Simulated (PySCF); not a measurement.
# A survey of ¹⁵N NMR shifts

Theoretical values (PySCF 2.14.0 with density-fitted response routines): PBE0/pcSseg-1 with gauge-including orbitals, geometry from GFN2-xTB. Fast rotation and ring inversion assumed for equivalent nuclei, no relativistic terms, gas phase, one computed conformer.

Shieldings were converted by a linear fit to measured shifts: ¹⁵N: δ = -148.07 − 0.921σ (rms 6.3 ppm, 71 shifts vs CH3NO2, solution or neat liquid). A few per cent of atoms miss by over 2 rms, more outside the fitted compound classes.

**Question.** Give the ¹⁵N shifts of `CN[Si@@H](O)N[SiH](N)N`, `C=CCO[Si@H](N)O[SiH3]`, `C=C[C@@H]1C[C@H]1[Si@@H](P)N[SiH3]`, `C#CCN`, `C=C/C=C\CN([SiH3])[SiH2]P`.

**Answer.** 
```
                                                   compound                      environment  δ (ppm)
[CH3:1][NH:2][Si@@H:3]([OH:4])[NH:5][SiH:6]([NH2:7])[NH2:8]   N5: nitrogen bonded to 2 Si, H   -343.4
[CH3:1][NH:2][Si@@H:3]([OH:4])[NH:5][SiH:6]([NH2:7])[NH2:8]   N8: nitrogen bonded to Si, 2 H   -354.3
[CH3:1][NH:2][Si@@H:3]([OH:4])[NH:5][SiH:6]([NH2:7])[NH2:8]  N2: nitrogen bonded to C, Si, H   -357.0
[CH3:1][NH:2][Si@@H:3]([OH:4])[NH:5][SiH:6]([NH2:7])[NH2:8]   N7: nitrogen bonded to Si, 2 H   -376.0
                                      C=CCO[Si@H](N)O[SiH3]       nitrogen bonded to Si, 2 H   -365.3
                         C=C[C@@H]1C[C@H]1[Si@@H](P)N[SiH3]       nitrogen bonded to 2 Si, H   -385.3
                                                      C#CCN                   amine nitrogen   -352.5
                                  C=C/C=C\CN([SiH3])[SiH2]P       nitrogen bonded to C, 2 Si   -374.7
```

**Question.** Order these by ¹⁵N shift, lowest first.
A. N#C[SiH2]C1(F)C(F)=C1F
B. C=CN=C
C. CN(C)C(=O)[SiH2]O[SiH3]
D. C=C(C)[Si@@H]1CC[Si@@H](P)N1

**Answer.** D (-370.4 ppm, nitrogen bonded to 2 Si, H, in a 5-membered ring), C (-266.7 ppm, amide-type nitrogen), A (-51.2 ppm, nitrile nitrogen), B (-14.5 ppm, imine nitrogen).

Time and hardware: 9 timed runs behind this (PBE0/pcSseg-1 NMR shielding; inputs of 9 to 23 atoms) needed 4.9 to 83 s of wall time each (median 55 s), on one thread of various AMD EPYC, Arm Neoverse and Intel Xeon processors (where recorded). Some hosts were shared, so the times are rough.
